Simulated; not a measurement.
```yaml
crystal:
  periodic: [false, false, false]
  atoms:
    - {symbol: O, position_ang: [-0.872158, 1.523178, 0.926197]}
    - {symbol: C, position_ang: [-0.273694, 0.550845, 0.195745]}
    - {symbol: Si, position_ang: [0.842731, -0.601913, 1.201697]}
    - {symbol: C, position_ang: [-0.458640, 0.407193, -1.121949]}
    - {symbol: S, position_ang: [0.486116, -0.768463, -2.017264]}
    - {symbol: H, position_ang: [-1.416344, 2.074111, 0.349722]}
    - {symbol: H, position_ang: [0.387873, -2.005909, 1.061391]}
    - {symbol: H, position_ang: [2.258467, -0.476324, 0.778830]}
    - {symbol: H, position_ang: [0.717136, -0.178980, 2.619993]}
    - {symbol: H, position_ang: [-1.113469, 1.072240, -1.683543]}
    - {symbol: H, position_ang: [-0.492614, -1.652979, -2.290220]}
basis:
  gaussian: {orbitals: LANL2DZ, fitting: {mean_field: def2-universal-jkfit}, point_charges: [{charge: 1.00, position_ang: [4.963, 0.630, 0.291]}]}
total_charge: -1
magnetization: {spin_polarized: true, initial_magnetization: 1}
hamiltonian: {xc: {name: revPBE0}, dispersion: d3bjatm}
output: {forces: true}
```

```sh
$ dft run in.yaml --threads 4 --pin off --events-out ev --progress --plain --max-ram 10444MiB
```

How does the program answer? (Estimate.)

The program gave: The program refused the input.
```
Error: <dir> can't be read: No such file or directory (os error 2)
```
